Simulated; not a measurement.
Input:

Input:
```yaml
crystal:
  periodic: [false, false, false]
  atoms:
    - {symbol: C, position_ang: [1.98961113, -1.21143039, -0.43394223]}
    - {symbol: C, position_ang: [1.67721269, -0.01083572, 0.40255234]}
    - {symbol: C, position_ang: [0.46472078, 0.63852387, 0.56760439]}
    - {symbol: C, position_ang: [-0.80640109, 0.35765503, 0.08475345]}
    - {symbol: C, position_ang: [-1.92536942, 1.31988098, 0.34084552]}
    - {symbol: C, position_ang: [-1.18085886, -0.85109087, -0.71915316]}
    - {symbol: H, position_ang: [1.48674854, -1.18812755, -1.40167306]}
    - {symbol: H, position_ang: [3.06289430, -1.27660073, -0.61749405]}
    - {symbol: H, position_ang: [1.69623759, -2.14740734, 0.05722968]}
    - {symbol: H, position_ang: [2.51321619, 0.41082902, 0.94838165]}
    - {symbol: H, position_ang: [0.52195974, 1.53412687, 1.18136601]}
    - {symbol: H, position_ang: [-2.36173263, 1.67489404, -0.60085248]}
    - {symbol: H, position_ang: [-2.74290084, 0.84020552, 0.89174546]}
    - {symbol: H, position_ang: [-1.59655367, 2.19072307, 0.90770948]}
    - {symbol: H, position_ang: [-1.16150918, -0.63648315, -1.79525590]}
    - {symbol: H, position_ang: [-0.52786322, -1.70071584, -0.54167206]}
    - {symbol: H, position_ang: [-2.20398813, -1.15766109, -0.48544673]}
basis:
  gaussian:
    orbitals: cc-pVQZ
hamiltonian:
  xc: pbe
magnetization: {spin_polarized: true, initial_magnetization: 1}
correlation: {method: rpa, electrons: outside_noble_gas}
```

Task: Predict the final energy.

Result: -235.41426 Eh (RPA@PBE/cc-pVQZ). The basis has 660 functions.

It need not be the lowest isomer of its formula.
